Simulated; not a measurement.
The potassium ion K3+, configuration [Ne] 3s2 3p2 4s2 (not the ground configuration).

Method: scalar-relativistic Kohn-Sham, LDA (Slater exchange, VWN5 correlation), spin-polarised, spherical densities, finite nucleus; open shells are filled with parallel spins first; Fermi nuclear charge, rms radius 3.4349 fm; computed with a radial shooting solver on a logarithmic mesh with Libxc functionals.

Energy parts (eV):
total: -16189.270
kinetic: 16279.566
electron-nucleus: -37696.236
Hartree: 6041.503
exchange-correlation: -814.102

Orbitals (lengths in bohr, moments of r in powers of bohr; <r^-3> diverges for s and p1/2; r(max) is where P^2 peaks):
[
 {"orbital": "1s up", "occ.": "1", "eigenvalue (eV)": "-3578.207", "r(max)": "0.05315", "<r^-3>": "-", "<1/r>": "18.67", "<r^4>": "0.0002029"},
 {"orbital": "1s down", "occ.": "1", "eigenvalue (eV)": "-3577.482", "r(max)": "0.05315", "<r^-3>": "-", "<1/r>": "18.67", "<r^4>": "0.0002029"},
 {"orbital": "2s up", "occ.": "1", "eigenvalue (eV)": "-415.2808", "r(max)": "0.3184", "<r^-3>": "-", "<1/r>": "3.799", "<r^4>": "0.05650"},
 {"orbital": "2s down", "occ.": "1", "eigenvalue (eV)": "-414.5133", "r(max)": "0.3184", "<r^-3>": "-", "<1/r>": "3.801", "<r^4>": "0.05607"},
 {"orbital": "2p up", "occ.": "3", "eigenvalue (eV)": "-343.6233", "r(max)": "0.2616", "<r^-3>": "156.1", "<1/r>": "3.712", "<r^4>": "0.04788"},
 {"orbital": "2p down", "occ.": "3", "eigenvalue (eV)": "-342.6827", "r(max)": "0.2618", "<r^-3>": "156.1", "<1/r>": "3.713", "<r^4>": "0.04746"},
 {"orbital": "3s up", "occ.": "1", "eigenvalue (eV)": "-87.4169", "r(max)": "1.025", "<r^-3>": "-", "<1/r>": "1.222", "<r^4>": "3.548"},
 {"orbital": "3s down", "occ.": "1", "eigenvalue (eV)": "-83.9892", "r(max)": "1.025", "<r^-3>": "-", "<1/r>": "1.215", "<r^4>": "3.693"},
 {"orbital": "3p up", "occ.": "2", "eigenvalue (eV)": "-69.2962", "r(max)": "1.060", "<r^-3>": "20.87", "<1/r>": "1.128", "<r^4>": "4.702"},
 {"orbital": "3p down", "occ.": "0", "eigenvalue (eV)": "-66.0109", "r(max)": "1.062", "<r^-3>": "20.49", "<1/r>": "1.117", "<r^4>": "5.015"},
 {"orbital": "4s up", "occ.": "1", "eigenvalue (eV)": "-28.5589", "r(max)": "2.536", "<r^-3>": "-", "<1/r>": "0.5063", "<r^4>": "95.39"},
 {"orbital": "4s down", "occ.": "1", "eigenvalue (eV)": "-27.9771", "r(max)": "2.581", "<r^-3>": "-", "<1/r>": "0.4964", "<r^4>": "101.8"}
]

The highest occupied level is 4s down at -27.977 eV. The configuration is held as typed, so some empty levels lie below it. The spin density at the nucleus is 0.0127 e/bohr^3 (1s -0.4923, 2s -0.0783, 3s 0.3164, 4s 0.2668). The density falls to 0.001 e/bohr^3 at r = 4.17 bohr. Spin moment in Bohr magnetons: 2. The electron density at the nucleus is 5201 e/bohr^3 (large components only).

The run behind this took 0.14 s of wall time on one thread (processor not recorded).
